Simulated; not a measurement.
Species: Mt I. Configuration: [Rn] 5f14 6d7 7s2 (a chosen configuration; the ground configuration is not known). All-electron calculation, scalar-relativistic Kohn-Sham, LDA (Slater exchange, Perdew-Wang correlation), spin-polarised, spherical densities, finite nucleus; open shells are filled with parallel spins first (spin-orbit coupling, left out, can overturn this in heavy ions); Fermi nuclear charge, rms radius 6.02 fm (estimated from 0.836 A^(1/3) + 0.57 fm). Program: a radial shooting solver on a logarithmic mesh with Libxc functionals.

Radial electron density D(r) = 4 pi r^2 rho(r):

r (bohr)  D(r) (e/bohr)   spin D(r)
0.002439          124.1  0.00000694
0.003413          150.1  -0.0000190
0.004776          166.9  -0.0000885
0.00663           167.7   -0.000236
0.009277          153.7   -0.000482
0.01298           142.9   -0.000576
0.01817           162.7    0.000890
0.02522           208.0     0.00841
0.03529           224.3      0.0322
0.04938           187.9      0.0772
0.06855           190.4       0.104
0.09592           224.5      0.0396
0.1342            170.0    -0.00477
0.1863            160.3       0.146
0.2607            156.6      0.0864
0.3649            77.49      0.0732
0.5065            69.96       0.384
0.7088            51.02     -0.0247
0.9918            26.31       0.617
1.377             13.61        1.89
1.927             6.187        1.66
2.696             2.550       0.668
3.743            0.7270       0.128
5.237           0.09799     0.00696
7.329          0.004911   -0.000236

D(r) has 5 maxima, at r = 0.00569, 0.0326, 0.0944, 0.222, 0.511 bohr, and minima at 0.0129, 0.0579, 0.161, 0.428 bohr, inside which lie 1.78, 10.59, 30.31, 62.85 electrons.

Timing: the calculation behind this needed 0.38 s of wall time on one thread (processor not recorded).
